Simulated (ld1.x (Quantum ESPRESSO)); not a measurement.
LDA (PZ) RRKJ dataset for bismuth, scalar-relativistic all-electron reference.

ld1.x (Quantum ESPRESSO) 7.5 was run on this input:

```
&input
   title='Bi', zed=83., rel=1, dft='PZ', iswitch=3,
   config='[Xe] 4f14 5d10 6s2 6p2.5',
   nld=3, rlderiv=1.90, eminld=-4.0, emaxld=5.0, deld=0.02
 /
 &inputp
   pseudotype=2, tm=.false., rho0=0.001, lloc=0,
   nlcc=.true.,
   file_pseudopw='Bi.UPF', file_wfcaegen='ae.wfc', file_wfcncgen='nc.wfc', file_beta='beta', file_chi='chi'
 /
3
6P  2  1   2.50   0.00  1.75  1.75  0.0
5D  3  2  10.00   0.00  1.45  1.45  0.0
6S  1  0   2.00   0.00  1.40  1.40  0.0
 &test
   configts(1)='5d10 6s2 6p2.5'
 /
```

Command:

```bash
ld1.x < Bi.in > Bi.out
```

The program printed (shortened: banner, matrices, multipoles, cross overlaps and the repeated all-electron block are left out):

```
Program LD1 v.7.5
     --------------------------- All-electron run ----------------------------

     Bi
     scalar relativistic calculation

     atomic number is 83.00
     dft =PZ   lsd =0 sic =0 latt =0  beta=0.20 tr2=1.0E-14
     Exchange-correlation= PZ
                           (   1   1   0   0   0   0   0)
     mesh =1283 r(mesh) = 100.09897 a.u. xmin = -7.00 dx = 0.01250
     1 Ry =  13.60569312 eV, c = 137.03599908

     n l     nl                  e(Ry)          e(Ha)          e(eV)
     1 0     1S 1( 2.00)     -6660.5940     -3330.2970    -90621.9979
     2 0     2S 1( 2.00)     -1197.0524      -598.5262    -16286.7270
     2 1     2P 1( 6.00)     -1024.2015      -512.1007    -13934.9708
     3 0     3S 1( 2.00)      -289.1466      -144.5733     -3934.0400
     3 1     3P 1( 6.00)      -239.7831      -119.8916     -3262.4156
     4 0     4S 1( 2.00)       -66.5316       -33.2658      -905.2090
     4 1     4P 1( 6.00)       -50.3575       -25.1788      -685.1488
     3 2     3D 1(10.00)      -190.1855       -95.0927     -2587.6050
     5 0     5S 1( 2.00)       -11.9023        -5.9511      -161.9385
     5 1     5P 1( 6.00)        -7.3402        -3.6701       -99.8679
     4 2     4D 1(10.00)       -31.8851       -15.9426      -433.8196
     4 3     4F 1(14.00)       -11.5297        -5.7648      -156.8693
     5 2     5D 1(10.00)        -2.2843        -1.1422       -31.0795
     6 0     6S 1( 2.00)        -1.3568        -0.6784       -18.4596
     6 1     6P 1( 2.50)        -0.5963        -0.2982        -8.1134

     final scf error:  3.2E-15 reached in  26 iterations

     Etot =  -43038.400655 Ry,  -21519.200327 Ha, -585567.271811 eV

     Ekin =   48824.562784 Ry,   24412.281392 Ha,  664292.018108 eV
     Encl = -107596.655331 Ry,  -53798.327666 Ha,-1463927.073500 eV
     Eh   =   16499.770247 Ry,    8249.885123 Ha,  224490.810579 eV
     Exc  =    -766.078354 Ry,    -383.039177 Ha,  -10423.026998 eV

     normalization and overlap integrals

     s(1S/1S) =  1.000000  <r> =   0.0158  <r2> =    0.0003  r(max) =   0.0096
     s(2S/2S) =  1.000000  <r> =   0.0665  <r2> =    0.0052  r(max) =   0.0561
     s(2P/2P) =  1.000000  <r> =   0.0606  <r2> =    0.0045  r(max) =   0.0471
     s(3S/3S) =  1.000000  <r> =   0.1717  <r2> =    0.0337  r(max) =   0.1582
     s(3P/3P) =  1.000000  <r> =   0.1738  <r2> =    0.0350  r(max) =   0.1582
     s(4S/4S) =  1.000000  <r> =   0.3773  <r2> =    0.1606  r(max) =   0.3565
     s(4P/4P) =  1.000000  <r> =   0.4029  <r2> =    0.1844  r(max) =   0.3748
     s(3D/3D) =  1.000000  <r> =   0.1575  <r2> =    0.0290  r(max) =   0.1295
     s(5S/5S) =  1.000000  <r> =   0.8299  <r2> =    0.7716  r(max) =   0.7739
     s(5P/5P) =  1.000000  <r> =   0.9475  <r2> =    1.0122  r(max) =   0.8553
     s(4D/4D) =  1.000000  <r> =   0.4227  <r2> =    0.2062  r(max) =   0.3795
     s(4F/4F) =  1.000000  <r> =   0.4411  <r2> =    0.2322  r(max) =   0.3434
     s(5D/5D) =  1.000000  <r> =   1.2346  <r2> =    1.7654  r(max) =   1.0316
     s(6S/6S) =  1.000000  <r> =   2.1434  <r2> =    5.1889  r(max) =   1.8564
     s(6P/6P) =  1.000000  <r> =   2.8995  <r2> =    9.6274  r(max) =   2.4137

     ------------------------ End of All-electron run ------------------------

     --------------------- Generating NC pseudopotential ---------------------

      Generating local pot.: lloc=0, matching radius rcloc =   1.4000

      Computing core charge for nlcc:

       r > 0.86 : true rho core
       r < 0.86 : rho core = a sin(br)/r    a=  31.67  b=   2.87

      Integrated core pseudo-charge :  14.91

      Wfc   6P  rcut= 1.744  Estimated cut-off energy=       54.73 Ry
      This function has    0 nodes for 0 < r <    1.744

      Wfc   5D  rcut= 1.464  Estimated cut-off energy=      109.82 Ry
      This function has    0 nodes for 0 < r <    1.464

     ------------------- End of pseudopotential generation -------------------

     Computing logarithmic derivative in   1.89161
     Computing logarithmic derivative in   1.89161
     Computing the partial wave expansion
       no projector for channel:   0
     R is outside the sphere for l=    1 j= 0.00
     R is outside the sphere for l=    2 j= 0.00

     ---------------------- Testing the pseudopotential ----------------------

     Bi
     scalar relativistic calculation

     atomic number is 83.00   valence charge is 15.00
     dft =PZ   lsd =0 sic =0 latt =0  beta=0.20 tr2=1.0E-14
     mesh =1283 r(mesh) = 100.09897 xmin = -7.00 dx = 0.01250

     n l     nl             e AE (Ry)        e PS (Ry)    De AE-PS (Ry)
     3 2     5D   1(10.00)       -2.28430       -2.28431        0.00001
     1 0     6S   1( 2.00)       -1.35676       -1.35674       -0.00002
     2 1     6P   1( 2.50)       -0.59633       -0.59632       -0.00000

     eps = 7.3E-15  iter = 16

     Etot =  -43038.400655 Ry,  -21519.200327 Ha, -585567.271811 eV
     Etotps =  -174.992976 Ry,     -87.496488 Ha,   -2380.900725 eV

     Ekin =      80.355819 Ry,      40.177910 Ha,    1093.296614 eV
     Encl =    -180.216554 Ry,     -90.108277 Ha,   -2451.971123 eV
     Ehrt =     119.052124 Ry,      59.526062 Ha,    1619.786666 eV
     Ecxc =     -54.209173 Ry,     -27.104587 Ha,    -737.553379 eV
     (Ecc =     -31.681902 Ry,     -15.840951 Ha,    -431.054239 eV)
     Epseu=    -139.975192 Ry,     -69.987596 Ha,   -1904.459504 eV

     ---------------------- End of pseudopotential test ----------------------
```

Note: ghost state, extra bound levels that the all-electron valence spectrum of the same l lacks: p at -370.8 eV. A true bound ghost makes a file unfit for plane-wave use.

Generation and configuration tests took about 2.2 s on one core of a shared server CPU.

Transferability test of the new file with ld1.x, input:

```
&input
   title='Bi', zed=83., rel=1, dft='PZ', iswitch=2,
   config='[Xe] 4f14 5d10 6s2 6p2.5'
 /
 &test
   file_pseudo='Bi.UPF', nconf=10,
   configts(1)='5d10 6s2 6p2.5',
   configts(2)='5d10 6s2 6p3',
   configts(3)='5d10 6s2 6p2',
   configts(4)='5d10 6s2 6p1',
   configts(5)='5d9 6s2 6p4',
   configts(6)='5d10 6s0 6p5',
   configts(7)='5d10 6s1 6p0',
   configts(8)='5d10 6s2 6p0',
   configts(9)='5d10 6s2 6p2.5', lsdts(9)=1,
   configts(10)='5d10 6s2 6p3', lsdts(10)=1
 /
```

```bash
ld1.x < Bi.test.in > Bi.test.out
```

Pseudopotential blocks of its output, shortened (energy terms left out):

```
     ---------------------- Testing the pseudopotential ----------------------

     n l     nl             e AE (Ry)        e PS (Ry)    De AE-PS (Ry)
     3 2     5D   1(10.00)       -2.28430       -2.28431        0.00001
     1 0     6S   1( 2.00)       -1.35676       -1.35674       -0.00002
     2 1     6P   1( 2.50)       -0.59633       -0.59632       -0.00000

     eps = 7.1E-15  iter = 17

     Etot =  -43038.400655 Ry,  -21519.200327 Ha, -585567.271810 eV
     Etotps =  -174.992976 Ry,     -87.496488 Ha,   -2380.900724 eV

     ---------------------- End of pseudopotential test ----------------------

          ---------------------- Testing the pseudopotential ----------------------

     n l     nl             e AE (Ry)        e PS (Ry)    De AE-PS (Ry)
     3 2     5D   1(10.00)       -1.99788       -1.99902        0.00115
     1 0     6S   1( 2.00)       -1.08485       -1.08515        0.00030
     2 1     6P   1( 3.00)       -0.35092       -0.35099        0.00007

     eps = 8.1E-15  iter = 22

     Etot =  -43038.636448 Ry,  -21519.318224 Ha, -585570.479947 eV
     Etotps =  -175.228898 Ry,     -87.614449 Ha,   -2384.110614 eV
     dEtot_ae =      -0.235794 Ry
     dEtot_ps =      -0.235923 Ry,   Delta E=       0.000129 Ry

     ---------------------- End of pseudopotential test ----------------------

          ---------------------- Testing the pseudopotential ----------------------

     n l     nl             e AE (Ry)        e PS (Ry)    De AE-PS (Ry)
     3 2     5D   1(10.00)       -2.59716       -2.59562       -0.00154
     1 0     6S   1( 2.00)       -1.65030       -1.64981       -0.00048
     2 1     6P   1( 2.00)       -0.86131       -0.86117       -0.00014

     eps = 6.2E-15  iter = 17

     Etot =  -43038.037148 Ry,  -21519.018574 Ha, -585562.326052 eV
     Etotps =  -174.629334 Ry,     -87.314667 Ha,   -2375.953129 eV
     dEtot_ae =       0.363507 Ry
     dEtot_ps =       0.363642 Ry,   Delta E=      -0.000135 Ry

     ---------------------- End of pseudopotential test ----------------------

          ---------------------- Testing the pseudopotential ----------------------

     n l     nl             e AE (Ry)        e PS (Ry)    De AE-PS (Ry)
     3 2     5D   1(10.00)       -3.28649       -3.28056       -0.00593  !
     1 0     6S   1( 2.00)       -2.28735       -2.28554       -0.00181
     2 1     6P   1( 1.00)       -1.43682       -1.43621       -0.00061

     eps = 8.8E-16  iter = 13

     Etot =  -43036.893107 Ry,  -21518.446553 Ha, -585546.760575 eV
     Etotps =  -173.485102 Ry,     -86.742551 Ha,   -2360.385059 eV
     dEtot_ae =       1.507548 Ry
     dEtot_ps =       1.507874 Ry,   Delta E=      -0.000326 Ry

     ---------------------- End of pseudopotential test ----------------------

          ---------------------- Testing the pseudopotential ----------------------

     n l     nl             e AE (Ry)        e PS (Ry)    De AE-PS (Ry)
     3 2     5D   1( 9.00)       -2.32364       -2.32021       -0.00342
     1 0     6S   1( 2.00)       -1.22707       -1.22514       -0.00193
     2 1     6P   1( 4.00)       -0.42349       -0.42117       -0.00232

     eps = 6.1E-15  iter = 15

     Etot =  -43036.863416 Ry,  -21518.431708 Ha, -585546.356621 eV
     Etotps =  -173.454338 Ry,     -86.727169 Ha,   -2359.966492 eV
     dEtot_ae =       1.537238 Ry
     dEtot_ps =       1.538638 Ry,   Delta E=      -0.001400 Ry

     ---------------------- End of pseudopotential test ----------------------

          ---------------------- Testing the pseudopotential ----------------------

     n l     nl             e AE (Ry)        e PS (Ry)    De AE-PS (Ry)
     3 2     5D   1(10.00)       -2.22817       -2.23436        0.00619  !
     1 0     6S   1( 0.00)       -1.23166       -1.23631        0.00465
     2 1     6P   1( 5.00)       -0.44371       -0.44350       -0.00021

     eps = 5.7E-15  iter = 21

     Etot =  -43037.113425 Ry,  -21518.556712 Ha, -585549.758160 eV
     Etotps =  -173.702374 Ry,     -86.851187 Ha,   -2363.341189 eV
     dEtot_ae =       1.287230 Ry
     dEtot_ps =       1.290602 Ry,   Delta E=      -0.003372 Ry

     ---------------------- End of pseudopotential test ----------------------

          ---------------------- Testing the pseudopotential ----------------------

     n l     nl             e AE (Ry)        e PS (Ry)    De AE-PS (Ry)
     3 2     5D   1(10.00)       -4.97568       -4.95868       -0.01701  !
     1 0     6S   1( 1.00)       -3.78183       -3.78116       -0.00067
     2 1     6P   1( 0.00)       -2.78022       -2.77751       -0.00270

     eps = 3.8E-15  iter = 12

     Etot =  -43031.775416 Ry,  -21515.887708 Ha, -585477.130850 eV
     Etotps =  -168.369374 Ry,     -84.184687 Ha,   -2290.782034 eV
     dEtot_ae =       6.625238 Ry
     dEtot_ps =       6.623602 Ry,   Delta E=       0.001637 Ry

     ---------------------- End of pseudopotential test ----------------------

          ---------------------- Testing the pseudopotential ----------------------

     n l     nl             e AE (Ry)        e PS (Ry)    De AE-PS (Ry)
     3 2     5D   1(10.00)       -4.04479       -4.03258       -0.01221  !
     1 0     6S   1( 2.00)       -2.97501       -2.97134       -0.00366
     2 1     6P   1( 0.00)       -2.05662       -2.05525       -0.00137

     eps = 3.9E-15  iter = 13

     Etot =  -43035.150097 Ry,  -21517.575048 Ha, -585523.045715 eV
     Etotps =  -171.742205 Ry,     -85.871103 Ha,   -2336.671738 eV
     dEtot_ae =       3.250558 Ry
     dEtot_ps =       3.250771 Ry,   Delta E=      -0.000212 Ry

     ---------------------- End of pseudopotential test ----------------------

          ---------------------- Testing the pseudopotential ----------------------

     n l     nl             e AE (Ry)        e PS (Ry)    De AE-PS (Ry)
     3 2     5D   1( 5.00)       -2.28544       -2.28606        0.00062
     1 0     6S   1( 1.00)       -1.38683       -1.38700        0.00018
     2 1     6P   1( 2.50)       -0.63142       -0.63150        0.00008
     3 2     5D   2( 5.00)       -2.26466       -2.26405       -0.00061
     1 0     6S   2( 1.00)       -1.30363       -1.30349       -0.00014
     2 1     6P   2( 0.00)       -0.53496       -0.53488       -0.00007

     eps = 7.9E-15  iter = 16

     Etot =  -43038.458280 Ry,  -21519.229140 Ha, -585568.055844 eV
     Etotps =  -175.050729 Ry,     -87.525364 Ha,   -2381.686494 eV
     dEtot_ae =      -0.057625 Ry
     dEtot_ps =      -0.057753 Ry,   Delta E=       0.000128 Ry

     ---------------------- End of pseudopotential test ----------------------

          ---------------------- Testing the pseudopotential ----------------------

     n l     nl             e AE (Ry)        e PS (Ry)    De AE-PS (Ry)
     3 2     5D   1( 5.00)       -1.99460       -1.99640        0.00180
     1 0     6S   1( 1.00)       -1.11397       -1.11452        0.00055
     2 1     6P   1( 3.00)       -0.38580       -0.38597        0.00016
     3 2     5D   2( 5.00)       -1.97197       -1.97248        0.00051
     1 0     6S   2( 1.00)       -1.02193       -1.02206        0.00013
     2 1     6P   2( 0.00)       -0.27988       -0.27984       -0.00004

     eps = 9.9E-15  iter = 18

     Etot =  -43038.711689 Ry,  -21519.355844 Ha, -585571.503644 eV
     Etotps =  -175.304303 Ry,     -87.652152 Ha,   -2385.136553 eV
     dEtot_ae =      -0.311034 Ry
     dEtot_ps =      -0.311328 Ry,   Delta E=       0.000294 Ry

     ---------------------- End of pseudopotential test ----------------------
```
